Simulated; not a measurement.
The first iterations of a band of F4Si + H (6 atoms, charge 0, multiplicity 2).

Level of theory: UKS B3LYP-D4/cc-pVDZ.

```json
{
  "movable images": "9",
  "climbing image": "yes",
  "spring": "5.0 eV/Å²",
  "optimiser": "quadratic models (default)",
  "start path": "through a guess of the saddle point",
  "force threshold": "0.05 eV/Å",
  "iteration limit": "60",
  "end points": "relaxed"
}
```

Initial state:

```xyz
6
Properties=species:S:1:pos:R:3
Si 0.011 0.000 -0.179
F 0.064 0.000 1.433
F 1.513 0.000 -0.766
F -0.767 1.316 -0.691
F -0.767 -1.316 -0.691
H -0.052 0.000 4.206
```

Final state:

```xyz
6
Properties=species:S:1:pos:R:3
Si -0.003 0.000 -0.286
F 0.008 0.000 2.680
F 1.517 0.000 -0.906
F -0.768 1.319 -0.893
F -0.768 -1.319 -0.893
H 0.016 0.000 3.610
```

| iteration | highest image above the first end (eV) | largest band force component (eV/Å) |
| --- | --- | --- |
| 1 | 1.643 | 4.448 |
| 2 | 1.515 | 3.216 |
| 3 | 1.505 | 12.547 |

Task: Does the band converge within its limit, and where does its top end?

Result: The run converged. It ended after 9 iterations with the highest image 1.543 eV above the first end. A vibrational analysis at the climbing image gives 3 clearly imaginary modes (1249i, 73i, 73i cm⁻¹): a point of higher order. A lower path may pass nearby, or the ends, which weren't checked, may share the extra mode.

Run time: 120 s on 2 threads of Intel(R) Xeon(R) 6975P-C (Granite Rapids), on a shared host, peak memory 0.23 GiB.
